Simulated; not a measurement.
thienothiophene (C6H4S2), singlet, geometry from GFN2-xTB.

Input for the program:
Input:
```yaml
crystal:
  periodic: [false, false, false]
  atoms:
    - {symbol: C, position_ang: [2.22003131, -0.07797162, 0.44942758]}
    - {symbol: C, position_ang: [1.63481759, 0.09787413, -0.76183178]}
    - {symbol: C, position_ang: [0.22889463, 0.09082685, -0.64938130]}
    - {symbol: S, position_ang: [-1.09106418, 0.25587010, -1.75177317]}
    - {symbol: C, position_ang: [-2.22003131, 0.07797162, -0.44942758]}
    - {symbol: C, position_ang: [-1.63481759, -0.09787413, 0.76183178]}
    - {symbol: C, position_ang: [-0.22889463, -0.09082685, 0.64938130]}
    - {symbol: S, position_ang: [1.09106418, -0.25587010, 1.75177317]}
    - {symbol: H, position_ang: [3.26754805, -0.11651960, 0.67385468]}
    - {symbol: H, position_ang: [2.17150947, 0.22543816, -1.68349378]}
    - {symbol: H, position_ang: [-3.26754805, 0.11651960, -0.67385468]}
    - {symbol: H, position_ang: [-2.17150947, -0.22543816, 1.68349378]}
basis:
  gaussian:
    orbitals: STO-3G
magnetization: {spin_polarized: false}
correlation: {method: ccsd_t}
```

**Question.** What does this run give for the MP2 correlation energy, total energy, number of basis functions, coupled-cluster correlation energy (without the perturbative part), T1 diagnostic?

**Answer.** 
```yaml
MP2 correlation energy: -0.4167 Eh
total_energy: -1013.590980 Ha
number_of_basis_functions: 52
coupled-cluster correlation energy (without the perturbative part): -0.4842 Eh
T1 diagnostic: 0.006
```
